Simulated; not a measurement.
Reactions of C$_{3}$H$_{8}$Cl$_{3}$GeN (`CC[N](C)[Ge]([Cl])([Cl])[Cl]`).

Computed with an electronic-structure code on PBE0-D4/def2-TZVP structures; ΔE is electronic, products minus reactants. CCSD(T)/CBS is the MP2 limit (def2-TZVPP, def2-QZVPP) plus CCSD(T) − MP2 in def2-TZVPP, frozen cores. This one scheme is used for every species, atoms too. For atomizations the MP2-based limit and the directly extrapolated one differ by several kJ/mol either way, and by 10 to 25 for some Ge, Se and Sn compounds, so smaller differences from it don't rank the levels. Functionals use def2-TZVPP. Open shells (•) are unrestricted, without spin–orbit coupling. Spin–orbit coupling would lower the free atoms: a little for C, Cl; clearly for Ge. Elements past krypton have def2 core potentials. Bonds to Br, Ge, Hf, Se are less sure, by a few kJ/mol each and by 10 to 20 or more in all where they break to atoms, as the def2 sets lack core-valence functions. Scalar relativity is left out up to krypton. Each species was taken in one conformer, which may not be the lowest.

```json
{"reaction": "`CC[N](C)[Ge]([Cl])([Cl])[Cl]` → 3 C• + 3 Cl• + Ge• + 8 H• + N•", "CCSD(T)/CBS(def2) (kJ/mol)": "5801"}
{"reaction": "`CC[N](C)[Ge]([Cl])([Cl])[Cl]` + `N#[C][Al]([Cl])[Cl]` → `N#[C][Ge]([Cl])([Cl])[Cl]` + `CC[N](C)[Al]([Cl])[Cl]`", "CCSD(T)/CBS(def2) (kJ/mol)": "?"}
{"reaction": "`CC[N](C)[Ge]([Cl])([Cl])[Cl]` + `CCNC` → `CC[N](C)[Ge]([Cl])([Cl])[N](C)CC` + HCl", "CCSD(T)/CBS(def2) (kJ/mol)": "41"}
{"reaction": "`CC[N](C)[Ge]([Cl])([Cl])[Cl]` + HBr → `[Cl][Ge]([Cl])([Cl])[Br]` + `CCNC`", "CCSD(T)/CBS(def2) (kJ/mol)": "-40"}
{"reaction": "`CC[N](C)[Ge]([Cl])([Cl])[Cl]` + `[NH2][Hf]([Cl])([Cl])[Cl]` → `[NH2][Ge]([Cl])([Cl])[Cl]` + `CC[N](C)[Hf]([Cl])([Cl])[Cl]`", "CCSD(T)/CBS(def2) (kJ/mol)": "-6"}
{"reaction": "`CC[N](C)[Ge]([Cl])([Cl])[Cl]` + `[Cl][Hf]([Cl])([Cl])[SeH]` → `[Cl][Ge]([Cl])([Cl])[SeH]` + `CC[N](C)[Hf]([Cl])([Cl])[Cl]`", "CCSD(T)/CBS(def2) (kJ/mol)": "?"}
{"reaction": "`CC[N](C)[Ge]([Cl])([Cl])[Cl]` + NH₃ → `[NH2][Ge]([Cl])([Cl])[Cl]` + `CCNC`", "CCSD(T)/CBS(def2) (kJ/mol)": "10"}
{"reaction": "`CC[N](C)[Ge]([Cl])([Cl])[Cl]` + H₂S → `[SH][Ge]([Cl])([Cl])[Cl]` + `CCNC`", "CCSD(T)/CBS(def2) (kJ/mol)": "-17"}
{"reaction": "`CC[N](C)[Ge]([Cl])([Cl])[Cl]` + HCl → `[Cl][Ge]([Cl])([Cl])[Cl]` + `CCNC`", "CCSD(T)/CBS(def2) (kJ/mol)": "?"}
{"reaction": "`CC[N](C)[Ge]([Cl])([Cl])[Cl]` + `CBr` → `[Cl][Ge]([Cl])([Cl])[Br]` + `CCN(C)C`", "CCSD(T)/CBS(def2) (kJ/mol)": "-37"}
```

Q: Fill in the missing values. (An estimate is asked.)

A: the program gave: `CC[N](C)[Ge]([Cl])([Cl])[Cl]` + `N#[C][Al]([Cl])[Cl]` → `N#[C][Ge]([Cl])([Cl])[Cl]` + `CC[N](C)[Al]([Cl])[Cl]`: -1.4 kJ/mol; `CC[N](C)[Ge]([Cl])([Cl])[Cl]` + `[Cl][Hf]([Cl])([Cl])[SeH]` → `[Cl][Ge]([Cl])([Cl])[SeH]` + `CC[N](C)[Hf]([Cl])([Cl])[Cl]`: -17.6 kJ/mol; `CC[N](C)[Ge]([Cl])([Cl])[Cl]` + HCl → `[Cl][Ge]([Cl])([Cl])[Cl]` + `CCNC`: -31.0 kJ/mol.

Largest T1 diagnostic: 0.014, for `[NH2][Hf]([Cl])([Cl])[Cl]`.

Wall-clock times of runs on species here (2 to 27 atoms): PBE0-D4/def2-TZVPP single point (20 runs), 0.2 to 9 s each on 2 to 11 threads, plus one NVIDIA H100 GPU for 4 of the runs; CCSD(T)/def2-QZVPP single point (4 runs), 0.95 to 10 s each on 2 threads; MP2/def2-QZVPP single point (16 runs), 6 to 39 s each on 2 to 11 threads, plus one NVIDIA H100 GPU for 5 of the runs; PBE0-D4/def2-TZVP relaxation (20 runs), 0.6 s to 2.3 min each on 2 to 11 threads, plus one NVIDIA H100 GPU for 5 of the runs; CCSD(T)/def2-TZVPP single point (20 runs), 0.25 s to 5.1 min each on 2 to 11 threads, plus one NVIDIA H100 GPU for 5 of the runs; PBE0-D4/def2-TZVP vibrational analysis (18 runs), 1.5 s to 4.1 min each on 2 to 4 threads, plus one NVIDIA H100 GPU for 3 of the runs. They ran on various AMD EPYC, Arm Neoverse and Intel Xeon processors (where recorded). Some hosts and some GPUs were shared with other jobs. The program was a development build.
